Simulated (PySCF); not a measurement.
Species: C₂H₄O₃S₂.
Numbering: `[CH3:1][C:2](=[S:3])[S:4](=[O:5])(=[O:6])[OH:7]` (hydrogens: H8, H9, H10 on C1; H11 on O7)

Structure used (PBE0-D3(BJ)/def2-SVP), in Å, numbered top down from 1:
```xyz
11
C2H4O3S2 angstrom
C     -1.5326    0.3543   -0.4787
C     -0.7665   -0.2269    0.6529
S     -1.2789   -1.1996    1.8216
S      0.9867    0.3015    0.6418
O      1.0153    1.6685    0.1719
O      1.6679   -0.1347    1.8404
O      1.5244   -0.6110   -0.5937
H     -2.5656   -0.0132   -0.4718
H     -1.5143    1.4538   -0.4067
H     -1.0446    0.0990   -1.4341
H      1.9358   -1.4037   -0.2145
```

Level: CAM-B3LYP/def2-SVPD in PySCF, non-relativistic, on one gas-phase PBE0-D3(BJ)/def2-SVP geometry that isn't relaxed in the solvent. The solvent is an IEF-PCM continuum (van der Waals radii × 1.2), and excitations are vertical TDDFT with non-equilibrium linear response and a frozen core. Only the electrostatic response of the medium enters.

Gas-phase singlets (H = HOMO, L = LUMO):

```tsv
state	E (eV)	λ (nm)	f	leading configurations
S1	2.268	547	0.000	H→L 98%
S2	5.405	229	0.013	H-3→L 64%, H-1→L 13%, H-2→L 10%
S3	5.638	220	0.050	H-2→L 54%, H-1→L 40%
S4	5.774	215	0.140	H-1→L 40%, H-2→L 29%, H-3→L 14%
S5	6.128	202	0.008	H-4→L 69%, H-3→L 18%
```

Question: What are the lowest 5 singlets in methanol (ε = 32.61)?

Answer: 
```json
{"state": "S1", "E (eV)": "2.379", "λ (nm)": "521", "f": "0.000", "leading configurations": "H→L 99%", "change by rank (eV)": "+0.111"}
{"state": "S2", "E (eV)": "5.540", "λ (nm)": "224", "f": "0.163", "leading configurations": "H-1→L 64%, H-3→L 24%", "change by rank (eV)": "+0.135"}
{"state": "S3", "E (eV)": "5.633", "λ (nm)": "220", "f": "0.101", "leading configurations": "H-3→L 46%, H-1→L 31%, H-2→L 15%", "change by rank (eV)": "-0.005"}
{"state": "S4", "E (eV)": "6.056", "λ (nm)": "205", "f": "0.009", "leading configurations": "H-2→L 73%, H-3→L 14%, H-4→L 9%", "change by rank (eV)": "+0.282"}
{"state": "S5", "E (eV)": "6.449", "λ (nm)": "192", "f": "0.010", "leading configurations": "H-4→L 65%, H-3→L 13%, H-5→L 10%", "change by rank (eV)": "+0.321"}
```

Question: How does the list change in acetonitrile (ε = 35.69)?

Answer: 
```
state  E (eV)  λ (nm)      f           leading configurations  change by rank (eV)
   S1   2.379     521  0.000                          H→L 99%               +0.111
   S2   5.538     224  0.170             H-1→L 66%, H-3→L 23%               +0.133
   S3   5.632     220  0.096  H-3→L 47%, H-1→L 29%, H-2→L 16%               -0.006
   S4   6.057     205  0.009   H-2→L 73%, H-3→L 14%, H-4→L 9%               +0.283
   S5   6.450     192  0.010  H-4→L 64%, H-3→L 13%, H-5→L 10%               +0.322
```

Question: The ground-state energy changes by -0.440 eV from gas to acetonitrile. By how much does the total energy of gas-phase S1 change?

Answer: E(S1) = E(S0) + excitation energy, so it changes by -0.440 + 0.111 = -0.329 eV: it is lowered less than the ground state, which is what a blue shift means. This is the vertical state, with the slow part of the continuum still set for S0.

Question: How do the frontier levels move from gas to acetonitrile?

Answer: 
| orbital | gas (eV) | solvent (eV) | change (eV) | Löwdin shares, gas | Löwdin shares, solvent |
| --- | --- | --- | --- | --- | --- |
| LUMO+2 | 1.09 | 1.31 | +0.22 | S3 40 %, S4 18 %, C1 9 %, H8 7 % | S3 56 %, S4 20 %, C2 6 % |
| LUMO+1 | 0.41 | 0.74 | +0.33 | S4 26 %, O7 22 %, H11 15 %, S3 13 % | S4 32 %, O7 16 %, S3 14 %, O6 9 % |
| LUMO | -2.30 | -2.05 | +0.25 | S3 44 %, C2 37 %, C1 5 % | S3 44 %, C2 37 %, C1 5 % |
| HOMO | -8.82 | -8.69 | +0.13 | S3 69 %, C2 12 %, O5 6 %, S4 4 % | S3 70 %, C2 12 %, O5 5 %, S4 4 % |
| HOMO-1 | -10.79 | -10.53 | +0.26 | S3 42 %, C2 30 %, C1 7 %, O6 6 % | S3 45 %, C2 31 %, C1 9 %, O7 4 % |
| HOMO-2 | -11.07 | -11.21 | -0.14 | O6 45 %, O5 38 %, S4 6 %, O7 5 % | O6 46 %, O5 34 %, S4 6 % |
| HOMO-3 | -11.32 | -11.30 | +0.02 | O6 49 %, C2 11 %, O7 10 %, S4 9 % | O6 40 %, O7 12 %, C2 10 %, O5 10 % |

The HOMO–LUMO gap goes from 6.52 to 6.64 eV. Rows go by rank; for LUMO+1 and LUMO+2 the atom shares or the degeneracy differ between the runs, so the row needn't follow one orbital.

Run times: 3 timed runs behind this (TDDFT CAM-B3LYP/def2-SVPD; inputs of 11 atoms) took 29 to 39 s of wall time each, on one thread of Arm Neoverse V1. The hosts were shared, so the times are rough.
